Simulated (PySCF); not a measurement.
C₄H₇ClSi, SMILES [SiH2](C(C)=C=C)Cl. Heavy atoms are numbered as in [CH2:1]=[C:2]=[C:3]([CH3:4])[SiH2:5][Cl:6]. Hydrogens are named by the atom that carries them.

The structure is a stationary point at TPSSh-D3(BJ)/def2-SVP. This is a generated structure with no PubChem entry under its InChIKey; it may be hypothetical. One conformer was computed; it need not be the lowest.

These are B3LYP/def2-TZVP (PySCF) values and carry that method's errors.

ESP charges are fitted to the potential on shells at 1.4 to 2.0 van der Waals radii. Atomic charges (e), one atom of each kind:

```
atom          IAO  Mulliken  Löwdin  meta-Löwdin  ESP fit
----------  -----  --------  ------  -----------  -------
C1 (CH2)    -0.37     -0.31   -0.21        -0.31    -0.62
C2           0.05      0.05   -0.07         0.04     0.15
C3          -0.32     -0.11   -0.29        -0.26     0.09
C4 (CH3)    -0.40     -0.36   -0.27        -0.31    -0.56
Si5 (SiH2)   0.86      0.44    0.07         0.73     0.11
Cl6         -0.34     -0.28    0.18        -0.32    -0.15
H on C1      0.17      0.14    0.14         0.14     0.24
H on C4      0.15      0.12    0.13         0.12     0.18
H on Si5    -0.14     -0.05   -0.04        -0.11    -0.01
```

Problem. Give the Mayer and Wiberg (Löwdin basis) orders of the bonds. (The exact figures need the calculation; the answer reports its results.)

Solution. 
| bond | Mayer | Wiberg |
|---|---|---|
| C1–C2 | 1.93 | 2.15 |
| C2–C3 | 1.85 | 1.94 |
| C3–C4 | 0.91 | 1.23 |
| C3–Si5 | 0.96 | 1.04 |
| Si5–Cl6 | 1.11 | 1.76 |
